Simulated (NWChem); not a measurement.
```json
[
 {"": "A", "SMILES": "CO[Se]S", "formula": "CH4OSSe", "geometry optimised at": "PBE0/def2-SVP"},
 {"": "B", "SMILES": "CO[Te]S", "formula": "CH4OSTe", "geometry optimised at": "PBE0/def2-SVP"},
 {"": "C", "SMILES": "[SiH3][Mg][Br]", "formula": "MgSiH3Br", "geometry optimised at": "PBE0/def2-SVP"},
 {"": "D", "SMILES": "Cl[Te](Cl)(Cl)Cl", "formula": "TeCl4", "geometry optimised at": "PBE0/def2-SVP"}
]
```

Q: Rank by vertical ionisation energy (ΔSCF), lowest first, as NWChem gives it at B3LYP/def2-SVP; def2 core potentials past Kr. Flexible species stand in one conformer each, which need not be the lowest.

A: B (8.47 eV), A (8.94 eV), C (9.48 eV), D (10.15 eV)
